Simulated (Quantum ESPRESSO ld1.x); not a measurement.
Input (ld1.x (Quantum ESPRESSO 7.5)):

```
 &input
    zed=84.0,
    iswitch=1,
    rel=2,
    dft='BLYP',
    config='[Kr] 4d10 4f14 5s2 5p5',
    rel_dist='average',
    verbosity='high',
    lsmall=.true.,
    prefix='ld1',
    max_out_wfc=37,
    file_charge='ld1.rho',
 /
```

Command: `OMP_NUM_THREADS=1 ld1.x < ld1.in > ld1.out`

It prints, in part:

```
     Program LD1 v.7.5 starts

     --------------------------- All-electron run ----------------------------

     dirac relativistic calculation

     atomic number is 84.00
     dft =BLYP   lsd =0 sic =0 latt =0  beta=0.20 tr2=1.0E-14
     Exchange-correlation= BLYP
                           (   1   3   1   3   0   0   0)
     mesh =2131 r(mesh) = 100.40211 a.u. xmin = -8.00 dx = 0.00800
     1 Ry =  13.60569312 eV, c = 137.03599908

     n l j   nl                  e(Ry)          e(Ha)          e(eV)
     Spin orbit split results
     1 0 0.5 1S 1( 2.00)   -6871.490019528   -3435.745009764 -93491.3845034
     2 0 0.5 2S 1( 2.00)   -1261.108541586    -630.554270793 -17158.2558116
     2 1 0.5 2P 1( 2.00)   -1213.148865562    -606.574432781 -16505.7311773
     2 1 1.5 2P 1( 4.00)   -1032.474956832    -516.237478416 -14047.5374198
     3 0 0.5 3S 1( 2.00)    -325.917918442    -162.958959221  -4434.3391816
     3 1 0.5 3P 1( 2.00)    -304.276745564    -152.138372782  -4139.8960246
     3 1 1.5 3P 1( 4.00)    -263.635053394    -131.817526697  -3586.9376329
     4 0 0.5 4S 1( 2.00)     -95.577153409     -47.788576704  -1300.3934189
     4 1 0.5 4P 1( 2.00)     -86.116077776     -43.058038888  -1171.6689272
     4 1 1.5 4P 1( 4.00)     -75.960434115     -37.980217058  -1033.4943561
     3 2 1.5 3D 1( 4.00)    -228.406298325    -114.203149162  -3107.6260024
     3 2 2.5 3D 1( 6.00)    -219.817278490    -109.908639245  -2990.7664343
     4 2 1.5 4D 1( 4.00)     -60.614155291     -30.307077645   -824.6975958
     4 2 2.5 4D 1( 6.00)     -58.706423786     -29.353211893   -798.7415864
     4 3 2.5 4F 1( 6.00)     -38.696417493     -19.348208747   -526.4915814
     4 3 3.5 4F 1( 8.00)     -38.239870230     -19.119935115   -520.2799394
     5 0 0.5 5S 1( 2.00)     -36.797860109     -18.398930055   -500.6603922
     5 1 0.5 5P 1( 1.67)     -33.202745206     -16.601372603   -451.7463621
     5 1 1.5 5P 1( 3.33)     -30.696869371     -15.348434686   -417.6521845
     Averaged results
     1 0     1S 1( 2.00)   -6871.490019528   -3435.745009764 -93491.3845034
     2 0     2S 1( 2.00)   -1261.108541586    -630.554270793 -17158.2558116
     2 1     2P 1( 6.00)   -1092.699593075    -546.349796538 -14866.9353390
     3 0     3S 1( 2.00)    -325.917918442    -162.958959221  -4434.3391816
     3 1     3P 1( 6.00)    -277.182284117    -138.591142059  -3771.2570968
     4 0     4S 1( 2.00)     -95.577153409     -47.788576704  -1300.3934189
     4 1     4P 1( 6.00)     -79.345648669     -39.672824334  -1079.5525464
     3 2     3D 1(10.00)    -223.252886424    -111.626443212  -3037.5102615
     4 2     4D 1(10.00)     -59.469516388     -29.734758194   -809.1239902
     4 3     4F 1(14.00)     -38.435533343     -19.217766671   -522.9420717
     5 0     5S 1( 2.00)     -36.797860109     -18.398930055   -500.6603922
     5 1     5P 1( 5.00)     -31.532161316     -15.766080658   -429.0169104

     final scf error:  4.0E-15 reached in  24 iterations

     Etot =  -44302.246423 Ry,  -22151.123211 Ha, -602762.769486 eV

     Ekin =   52110.666224 Ry,   26055.333112 Ha,  709001.733081 eV
     Encl = -110766.854420 Ry,  -55383.427210 Ha,-1507059.829440 eV
     Eh   =   15143.513973 Ry,    7571.756986 Ha,  206038.003917 eV
     Exc  =    -789.572199 Ry,    -394.786100 Ha,  -10742.677043 eV
```

Run on one thread of a shared host, so times are rough (Intel(R) Xeon(R) Processor @ 2.60GHz): 0.46 s of CPU time, 1.4 s wall, 24 iterations on 2131 mesh points.
